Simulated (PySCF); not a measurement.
C3H3F4, charge +1, multiplicity 1. Atoms are numbered in the order given.

```xyz
10

F      1.6366    -0.2937    -1.0377
C      1.2300    -0.1013     0.1232
F      1.9485     0.6592     0.8046
C     -0.0023    -0.6575     0.6136
C     -1.2401     0.2599     0.2055
F     -1.1011     0.5725    -1.0814
F     -2.3161    -0.4718     0.3928
H     -0.1850    -1.6217     0.1116
H      0.0238    -0.7560     1.7088
H     -1.2755     1.1751     0.8208
```
Charge +1, spin multiplicity 1.

The structure is a stationary point at PBE0-D3(BJ)/def2-SVP. The multiplicity is an assumed one; no other spin state was optimised. The isomer is the one that the SMILES or the coordinates give; other isomers of the formula were not compared. The values are those of a single conformer.

All values below come from B3LYP/def2-TZVP (PySCF).

ESP charges are fitted to the potential on shells at 1.4 to 2.0 van der Waals radii. Atomic charges (e):

```tsv
atom	IAO	Löwdin	ESP fit	meta-Löwdin	Mulliken
F1	-0.08	0.46	0.02	-0.06	0.04
C2	0.87	-0.32	0.73	0.83	0.55
F3	-0.09	0.45	0.01	-0.07	0.03
C4	-0.37	-0.16	-0.61	-0.30	-0.25
C5	0.51	-0.46	0.33	?	0.29
F6	-0.27	0.22	-0.13	?	-0.14
F7	-0.23	0.26	-0.08	?	-0.11
H8	0.25	0.21	0.30	0.21	0.22
H9	0.24	0.20	0.28	0.20	0.22
H10	0.18	0.15	0.15	?	0.15
```

Some entries are withheld; supply them. (The exact figures need the calculation; the answer reports its results.)


- C5, meta-Löwdin: 0.51
- F6, meta-Löwdin: -0.25
- F7, meta-Löwdin: -0.22
- H10, meta-Löwdin: 0.15

Computed Mayer and Wiberg (Löwdin basis) orders of the bonds:
```tsv
bond	Mayer	Wiberg
F1–C2	1.39	2.12
C2–F3	1.37	2.11
C2–C4	1.11	1.36
C4–C5	0.85	1.03
C5–F6	1.09	1.80
C5–F7	1.15	1.85
C4–H8	0.90	0.79
C4–H9	0.91	0.80
C5–H10	0.95	0.86
```
